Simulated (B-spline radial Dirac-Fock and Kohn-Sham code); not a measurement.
U⁸¹⁺: scattering cross sections and density moments

System: U⁸¹⁺, [Ne] 3s1.

Input of the calculation (task.json; shells as n, l, electrons):

```json
{"items": [{
  "Z": 92,
  "q": 81,
  "cfg": [[1, 0, 2], [2, 0, 2], [2, 1, 6], [3, 0, 1]],
  "A": 238,
  "rrms": 5.8571,
  "do": ["scatter"],
  "s": [0.0, 0.08, 0.1, 0.12, 0.15, 0.18, 0.22, 0.27, 0.34, 0.41, 0.51, 0.63, 0.77, 0.95, 1.16, 1.43, 1.75, 2.15, 2.65, 3.25, 4.0, 4.91, 6.03],
  "pz": [0, 0.1, 0.14, 0.2, 0.28, 0.39, 0.55, 0.77, 1.1, 1.5, 2.1, 3.0, 4.2, 5.9, 8.2, 12.0, 16.0, 23.0, 32.0, 45.0, 63.0],
  "hv_scatter": [1000, 2000, 8047.8, 30000, 100000, 200000, 500000, 1000000]
}]}
```

Run with: `python xray_run.py task.json out`

Level of theory: relativistic Hartree-Fock (Dirac-Fock) wave functions, averaged over the configuration; a B-spline atomic structure program.

| Quantity | Value |
| --- | --- |
| Sum of ⟨r⟩ | 0.5849 bohr |
| Sum of ⟨r²⟩ | 0.04909 bohr² |
| Sum of ⟨1/r⟩ | 475.31 per bohr |
| Langevin diamagnetic susceptibility | -0.0389 × 10⁻⁶ cm³/mol |
| Lamb shielding (α²/3)Σ⟨1/r⟩ | 8437 ppm |

Coherent scattering is the Thomson cross section weighted by f₀², without anomalous dispersion; incoherent scattering is Klein-Nishina weighted by S. The Lamb formula is the non-relativistic shielding expression. Electron correlation is left out. A dash stands where the photon energy is too low for the approximation behind that column; near and below the binding energies the other columns are rough too.

```
hν (keV)  coherent (b)  incoherent (b)  incoherent per electron (b)
       1         80.48               –                            –
       2         80.43               –                            –
  8.0478         79.40               –                            –
      30         67.83               –                            –
     100         28.55           2.269                        0.206
     200         10.75           2.914                        0.265
     500         2.398           2.727                        0.248
    1000        0.6728           2.174                        0.198
```

Incoherent scattering overtakes coherent scattering between 200 and 500 keV.
